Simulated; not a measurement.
Mulliken charges of C3H5NSe, SMILES `CC([SeH])=C=N` from ωB97M-V/def2-TZVPP (PBE0-D4/def2-TZVP geometry).

```json
{"atom": "C1", "x (Å)": "-0.650", "y (Å)": "-1.202", "z (Å)": "-0.141", "charge (e)": "-0.274"}
{"atom": "C2", "x (Å)": "0.234", "y (Å)": "-0.048", "z (Å)": "0.212", "charge (e)": "-0.216"}
{"atom": "Se3", "x (Å)": "0.775", "y (Å)": "0.249", "z (Å)": "2.021", "charge (e)": "-0.026"}
{"atom": "C4", "x (Å)": "0.734", "y (Å)": "0.793", "z (Å)": "-0.656", "charge (e)": "0.173"}
{"atom": "N5", "x (Å)": "1.305", "y (Å)": "1.492", "z (Å)": "-1.475", "charge (e)": "-0.204"}
{"atom": "H6", "x (Å)": "-0.211", "y (Å)": "-2.141", "z (Å)": "0.203", "charge (e)": "0.118"}
{"atom": "H7", "x (Å)": "-0.798", "y (Å)": "-1.264", "z (Å)": "-1.221", "charge (e)": "0.103"}
{"atom": "H8", "x (Å)": "-1.631", "y (Å)": "-1.103", "z (Å)": "0.334", "charge (e)": "0.108"}
{"atom": "H9", "x (Å)": "-0.502", "y (Å)": "0.827", "z (Å)": "2.479", "charge (e)": "0.059"}
{"atom": "H10", "x (Å)": "0.826", "y (Å)": "2.346", "z (Å)": "-1.754", "charge (e)": "0.158"}
```

Problem. By hand: the dipole of these point charges (1 e Å = 4.8032 D).

Solution. Σ q r = (-0.214, 0.084, -0.069) e Å, of length 0.240 e Å = 1.15 D.

Problem. How does the dipole of the full density compare? (Best estimate.)

Solution. The calculation gave: (-0.430, 0.097, -0.098) e Å, 2.17 D; the point charges give 0.53 times that, at 9° from its direction.

Point charges leave out the atoms' own dipoles, such as those of lone pairs, and Mulliken's split depends on the basis, so the two needn't agree.

Wall times of runs on this molecule (10 atoms): PBE0-D4/def2-TZVPP single point, 2 s; wB97M-V/def2-TZVPP single point, 6 s; PBE0-D4/def2-TZVP relaxation, 25 s. They ran on 4 threads of Intel Xeon 6975P-C. The hosts were shared, so the times are rough. The program was a development build.
